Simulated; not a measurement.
A set of 12 reactions (ligand exchange), with CCSD(T)/CBS values in kJ/mol:

| reaction | ΔE |
| --- | --- |
| `C[Se][Zr]([F])([F])[N](C)C` + HI → `C[N](C)[Zr]([F])([F])[I]` + `C[SeH]` | -64.6 |
| `[SiH3]B[SiH3]` + `CN[SiH3]` → `CN([SiH3])B[SiH3]` + SiH₄ | -162.8 |
| `BOC[SiH2]Br` + `CN[SiH2]F` → `BN(C)[SiH2]F` + `OC[SiH2]Br` | 10.4 |
| `[SiH3][SnH2][SH]` + HCl → `[SH][SnH2][Cl]` + SiH₄ | -66.2 |
| `[SiH3][S][SnH3]` + `O=C[TeH]` → `O=C[Te][SiH3]` + `[SH][SnH3]` | 4.1 |
| `CB[S][GeH3]` + `NBN` → `CBNBN` + `[SH][GeH3]` | -29.9 |
| `[F][Zn][GeH]1[CH2][SiH2]1` + `O[SiH3]` → `[F][Zn][O][SiH3]` + `[CH2]1[SiH2][GeH2]1` | 28.5 |
| `[OH][GeH2][OH]` + H₂Te → `[OH][GeH2][TeH]` + H₂O | -35.7 |
| `S[SiH2]CCl` + H₂Te → `S[SiH2][TeH]` + `CCl` | -67.7 |
| `[F][GaH][SH]` + H₂S → `[SH][GaH][SH]` + H–F | -8.2 |
| `[OH][GeH2][OH]` + `N[SiH](O)Cl` → `[OH][GeH2][NH][SiH](O)Cl` + H₂O | -2.2 |
| `O[Si](O)(F)F` + `N[SiH](O)F` → `O[SiH](F)N[Si](O)(F)F` + H₂O | 29.4 |

Computed with an electronic-structure code on PBE0-D4/def2-TZVP structures; ΔE is electronic, products minus reactants. CCSD(T)/CBS is the MP2 limit (def2-TZVPP, def2-QZVPP) plus CCSD(T) − MP2 in def2-TZVPP, frozen cores. This one scheme is used for every species. DFT in def2-TZVPP. B3LYP here is the variant with VWN-RPA as its local correlation; programs differ in this. def2 core potentials past Kr. For Br, Ga, Ge, I, Se, Sn, Te, Zr outer-core shells are correlated without core-valence functions, which leaves a few kJ/mol of doubt a bond. Scalar relativity is left out up to krypton. One conformer a species, not always the lowest.

**Question.** Give the mean, mean absolute and largest difference (level minus CCSD(T)/CBS, kJ/mol) for: PBE-D4, PBE0-D4, ωB97X-V, ωB97M-V, B2PLYP, PBE, PBE0, B3LYP, HF/def2-TZVPP, SCS-MP2/def2-TZVPP, CCSD/def2-TZVPP, HF/CBS(def2), MP2/CBS(def2), CCSD/CBS(def2). (An estimate is asked.)

**Answer.** The program gave:
```json
{"level": "PBE-D4", "mean": "3.1", "mean absolute": "5.3", "largest": "17.1"}
{"level": "PBE0-D4", "mean": "1.6", "mean absolute": "3.7", "largest": "12.4"}
{"level": "ωB97X-V", "mean": "3.2", "mean absolute": "5.3", "largest": "14.4"}
{"level": "ωB97M-V", "mean": "2.4", "mean absolute": "4.1", "largest": "10.3"}
{"level": "B2PLYP", "mean": "3.2", "mean absolute": "5.2", "largest": "13.5"}
{"level": "PBE", "mean": "4.9", "mean absolute": "6.2", "largest": "16.8"}
{"level": "PBE0", "mean": "3.2", "mean absolute": "5.1", "largest": "11.9"}
{"level": "B3LYP", "mean": "5.5", "mean absolute": "8.0", "largest": "18.1"}
{"level": "HF/def2-TZVPP", "mean": "3.8", "mean absolute": "15.3", "largest": "-22.9"}
{"level": "SCS-MP2/def2-TZVPP", "mean": "1.1", "mean absolute": "5.5", "largest": "11.3"}
{"level": "CCSD/def2-TZVPP", "mean": "2.6", "mean absolute": "4.7", "largest": "12.1"}
{"level": "HF/CBS(def2)", "mean": "3.4", "mean absolute": "16.6", "largest": "-24.5"}
{"level": "MP2/CBS(def2)", "mean": "-2.6", "mean absolute": "4.0", "largest": "-8.3"}
{"level": "CCSD/CBS(def2)", "mean": "0.7", "mean absolute": "2.2", "largest": "5.1"}
```

The largest T1 diagnostic in the set is 0.017, for `[F][Zn][O][SiH3]` (customary mark 0.02).

CCSD(T)/CBS is a level of theory with its own doubt, and the functionals carry their triple-zeta basis error, so these figures describe this set and don't rank the functionals.

Wall times of runs on species here (2 to 17 atoms): PBE-D4/def2-TZVPP single point (43 runs), 0.2 to 7 s each on 2 to 4 threads, plus one NVIDIA H100 GPU for 5 of the runs; wB97X-V/def2-TZVPP single point (43 runs), 0.4 to 34 s each on 2 to 4 threads, plus one NVIDIA H100 GPU for 5 of the runs; B97M-V/def2-TZVPP single point (36 runs), 0.45 to 16 s each on 2 to 4 threads, plus one NVIDIA H100 GPU for 3 of the runs; wB97M-V/def2-TZVPP single point (43 runs), 0.55 to 85 s each on 2 to 4 threads, plus one NVIDIA H100 GPU for 5 of the runs; PBE0-D4/def2-TZVP relaxation (43 runs), 0.6 s to 2.3 min each on 2 to 4 threads, plus one NVIDIA H100 GPU for 5 of the runs; PBE0-D4/def2-TZVP vibrational analysis (35 runs), 0.8 s to 5.4 min each on 2 to 4 threads, plus one NVIDIA H100 GPU for 2 of the runs. They ran on various AMD EPYC, Arm Neoverse and Intel Xeon processors (where recorded). Some hosts and some GPUs were shared, so the times are rough. The program was a development build.
